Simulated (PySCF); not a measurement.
Rows and methods have been separated. Pair them.

Benzylamine, C7H9N.
Structure used (PBE0-D3(BJ)/def2-TZVP), in Å, numbered top down from 1:
```xyz
17
C7H9N angstrom
N      2.7295    0.0190    0.1913
C      1.6675    0.9726   -0.1109
C      0.2738    0.4024   -0.0774
C     -0.2674   -0.2273   -1.1950
C     -1.5239   -0.8105   -1.1462
C     -2.2643   -0.7702    0.0267
C     -1.7408   -0.1393    1.1454
C     -0.4830    0.4423    1.0895
H      2.6987   -0.7476   -0.4711
H      2.5685   -0.3921    1.1038
H      1.8685    1.3953   -1.0992
H      1.7436    1.7971    0.6034
H      0.3034   -0.2548   -2.1186
H     -1.9307   -1.2925   -2.0281
H     -3.2484   -1.2226    0.0661
H     -2.3167   -0.0948    2.0629
H     -0.0811    0.9416    1.9662
```

The closed-shell ground state was solved 4 times with PySCF (density fitting, gas phase), always in the pcSseg-2 basis (414 functions), with these functionals: B97-2, KT3, PBE0 and wB97X-D. One conformer (not necessarily the lowest) at the PBE0-D3(BJ)/def2-TZVP geometry, without solvent, vibrations or thermal averaging.

```json
{"row": "P", "total energy (Eh)": "-326.6373", "HOMO (eV)": "-6.80", "LUMO (eV)": "-0.34", "dipole (D)": "1.22"}
{"row": "Q", "total energy (Eh)": "-332.3467", "HOMO (eV)": "-5.58", "LUMO (eV)": "-1.16", "dipole (D)": "1.09"}
{"row": "R", "total energy (Eh)": "-326.9108", "HOMO (eV)": "-6.53", "LUMO (eV)": "-0.36", "dipole (D)": "1.20"}
{"row": "S", "total energy (Eh)": "-326.9144", "HOMO (eV)": "-8.61", "LUMO (eV)": "1.40", "dipole (D)": "1.26"}
```

Question: Which functional belongs to which row?

Answer: P = PBE0, Q = KT3, R = B97-2, S = wB97X-D. By rising HOMO–LUMO gap: KT3 (GGA) 4.42 eV; B97-2 (global hybrid, 21 % exact exchange) 6.17 eV; PBE0 (global hybrid, 25 % exact exchange) 6.46 eV; wB97X-D (range-separated hybrid) 10.01 eV. Total energies of different functionals aren't bounds to one another; each is stationary for its own functional.

The pairwise dispersion term of wB97X-D wasn't added to the energies; at a given geometry it leaves orbitals and properties as they are.

Wall times with 17 atoms in the input: B97-2/pcSseg-2 NMR shielding, 81 s; KT3/pcSseg-2 NMR shielding, 87 s; PBE0/pcSseg-2 NMR shielding, 99 s; wB97X-D/pcSseg-2 NMR shielding, 1.8 min. They ran on 2 threads of Intel Xeon at 2.7 GHz. This isn't a like-for-like benchmark. The hosts were shared with other jobs.
